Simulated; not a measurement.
Reactions of FH₅N₃Ta, SMILES `[NH]=[Ta]([NH2])([NH2])[F]`.

Gas-phase electronic energies from the program, PBE0-D4/def2-TZVP geometries. CBS: MP2 limit from def2 TZ/QZ plus the TZ coupled-cluster correction, frozen cores. Functionals use def2-TZVPP. Elements past krypton have def2 core potentials. For Ga, Ta outer-core shells are correlated without core-valence functions, which leaves a few kJ/mol of doubt a bond. Scalar relativity is left out up to krypton. One conformer a species, not always the lowest.

```tsv
reaction	r2SCAN-D4 (kcal/mol)	HF/CBS(def2) (kcal/mol)	ωB97X-V (kcal/mol)
`[NH]=[Ta]([NH2])([NH2])[F]` + `NC(F)OCF` → `[NH]=[Ta]([NH2])([NH2])[NH2]` + `FCOC(F)F`	28.1	26.2	28.3
`[NH]=[Ta]([NH2])([NH2])[F]` + `FCCCCl` → `[NH]=[Ta]([NH2])([NH2])[Cl]` + `FCCCF`	5.2	2.6	5.8
`[NH]=[Ta]([NH2])([NH2])[F]` + `CC(O)Cl` → `[NH]=[Ta]([NH2])([NH2])[OH]` + `CC(F)Cl`	12.2	10.7	11.5
`[NH]=[Ta]([NH2])([NH2])[F]` + `C[O][Ga]([OH])[Cl]` → `[NH]=[Ta]([NH2])([OH])[F]` + `C[O][Ga]([NH2])[Cl]`	-9.5	-10.2	-10.0
`[NH]=[Ta]([NH2])([NH2])[F]` + `[F][GaH2]` → `[NH]=[Ta]([NH2])([F])[F]` + `[NH2][GaH2]`	-10.9	-8.7	-10.4
```

Question: Give the CCSD(T)/CBS values in the same order. (Estimate.)

Answer: Computed: 26.7, 5.2, 11.0, -9.4, -10.0 kcal/mol.

Largest T1 diagnostic: 0.018, for `[NH]=[Ta]([NH2])([F])[F]`.

Wall-clock times of runs on species here: CCSD(T)/def2-TZVPP single point (16 runs), 2.7 s to 11 min each. They ran on 2 to 4 threads of various AMD EPYC, Arm Neoverse and Intel Xeon processors (where recorded), plus one NVIDIA H100 GPU for 3 of the runs. Some shared hosts and GPUs; development build.
